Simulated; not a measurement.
The numbers below are computed, except where a source is named.
The table gives one normalised radial function P(r) = r R(r) (large component) of No6+ in [Rn] 5f10 (r in bohr). Code: a radial shooting solver on a logarithmic mesh with Libxc functionals. Model: Dirac Kohn-Sham, exchange-only PBE, spin-unpolarised, spherical densities, finite nucleus; open shells fill j = l - 1/2 first; Fermi nuclear charge, rms radius 5.9 fm (estimated from 0.836 A^(1/3) + 0.57 fm).

r	P
0.002178	0.0003
0.002952	0.0005
0.003969	0.0011
0.005336	0.0021
0.007174	0.0041
0.009722	0.0082
0.01307	0.0158
0.01757	0.0300
0.02382	0.0555
0.03202	0.0946
0.04305	0.1468
0.05788	0.1974
0.07845	0.2090
0.1055	0.1293
0.1418	-0.0553
0.1906	-0.2506
0.2584	-0.2595
0.3474	0.0186
0.467	0.3666
0.6279	0.3928
0.851	-0.0431
1.144	-0.5954
1.538	-0.8701
2.085	-0.7296
2.803	-0.3831
3.768	-0.1124
5.067	-0.0157

Which n and l does it have? It may be an empty orbital.

Answer. n = 6, l = 2: the number of nodes gives n - l - 1 = 3, the rise at small r points to l (for j = l - 1/2 the large component starts outside the nucleus as r^gamma with gamma = sqrt(l^2 - (Z/c)^2) = 1.86 and the r^(l+1) term takes over further out; the orbital of l - 1 with the same j starts with the same power, but with a larger coefficient, and does not steepen), and the extent must fit the shell. The curve is that of 6d3/2; the two j differ most near the nucleus, where j = l - 1/2 has the larger amplitude, and in heavy atoms j = l - 1/2 is also the more compact. 6d3/2 (empty): eigenvalue -62.800 eV, 3 radial nodes at r = 0.131, 0.342, 0.832 bohr, <r> = 1.80 bohr, 90 % of the charge inside 2.59 bohr.

Timing: the run behind this took 0.22 s on one thread (processor not recorded).
